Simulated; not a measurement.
Be II, 3 electrons, occupied as 2s1 2p2 (not the ground configuration).

Calculated with a radial shooting solver on a logarithmic mesh with Libxc functionals: non-relativistic Kohn-Sham, PBEsol, spin-polarised, spherical densities, point nucleus; open shells are filled with parallel spins first.

Energy parts (hartree):
part                     energy
total                  -4.44406
kinetic                 4.41167
electron-nucleus      -10.28452
Hartree                 2.59986
exchange-correlation   -1.17107

Orbitals (lengths in bohr, moments of r in powers of bohr; <r^-3> diverges for s and p1/2):
| orbital | occ. | eigenvalue (hartree) | <r^4> | <r^-3> | <r^2> |
|---|---|---|---|---|---|
| 1s up | 0 | -6.45268 | 0.08893 | - | 0.1866 |
| 2s up | 1 | -0.80378 | 21.05 | - | 3.462 |
| 2p up | 2 | -0.69964 | 15.89 | 1.823 | 2.783 |

The highest occupied level is 2p up at -19.038 eV. The configuration is held as typed, so some empty levels lie below it. Summed over all electrons, <r^2> = 9.027 bohr^2, which gives a Langevin (diamagnetic) susceptibility term of -7.15 x 10^-6 cm^3/mol. The density falls to 0.001 e/bohr^3 at r = 3.31 bohr. Spin moment in Bohr magnetons: 3.

The calculation behind this took 0.05 s (wall time) on one thread (processor not recorded).
